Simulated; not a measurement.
Reaction (redistribution): `[SiH3]B[SiH2]Cl` + `BN=CO` → `B[SiH2]Cl` + `B/N=C(/O)[SiH3]`

Isolated molecules relaxed with PBE0-D4/def2-TZVP; ΔE leaves out vibrations. CCSD(T)/CBS adds triple-zeta CCSD(T) − MP2 to the extrapolated MP2 energy (def2 sets, frozen cores). DFT in def2-TZVPP. HSE06 is defined as in plane-wave codes. Each species was taken in one conformer, which may not be the lowest.

```tsv
level	ΔE (kJ/mol)	difference from CCSD(T)/CBS
BLYP-D4	-0.3	0.0
B97M-V	12.4	12.7
r2SCAN0-D4	5.7	6.0
ωB97X-V	1.6	1.9
ωB97M-V	-1.3	-1.0
PBE	11.5	11.8
BLYP	1.6	1.9
PBE0	10.0	10.3
r2SCANh	6.0	6.3
r2SCAN0	5.9	6.2
HSE06	9.9	10.2
BHLYP	-0.8	-0.5
HF/def2-SVP	0.5	0.8
CCSD(T)/def2-SVP	4.6	4.9
SCS-MP2/def2-TZVPP	-6.4	-6.1
MP2/def2-QZVPP	-6.2	-5.9
CCSD(T)/CBS	-0.3	0
```

Task: What do rigid-rotor, harmonic-oscillator terms from PBE0-D4/def2-TZVP frequencies (298.15 K, 1 bar) make of the CCSD(T)/CBS value? (Best estimate.)

Result: Computed: ΔZPE = -5.4 kJ/mol, ΔH = -6.1 kJ/mol, ΔS = -10 J/(mol·K), ΔG = -3.2 kJ/mol. Modes under 50 cm⁻¹ make the entropy rough.

Largest T1 diagnostic among the species: 0.015.

Leaving LDA and LC-ωPBE aside and taking each functional with its dispersion term where it has one, the values, not all of them listed here, spread over 14.2 kJ/mol, from B2PLYP to B97M-V. At CCSD(T), def2-SVP lies +4.9 kJ/mol from the extrapolated value and def2-TZVPP +0.9 kJ/mol.

CCSD(T)/CBS has its own doubt, a few kJ/mol and more with outer-core shells, so smaller differences from it don't rank the levels.

Wall times of runs on species here (7 to 11 atoms): BLYP-D4/def2-TZVPP single point (4 runs), 1.4 to 4.2 s each; r2SCAN0-D4/def2-TZVPP single point (4 runs), 3.1 to 11 s each; wB97M-V/def2-TZVPP single point (4 runs), 6.5 to 19 s each; PBE0-D4/def2-TZVP vibrational analysis (4 runs), 45 s to 5.2 min each. They ran on 2 to 4 threads of various Arm Neoverse and Intel Xeon processors. The hosts were shared, and the program was a development build.
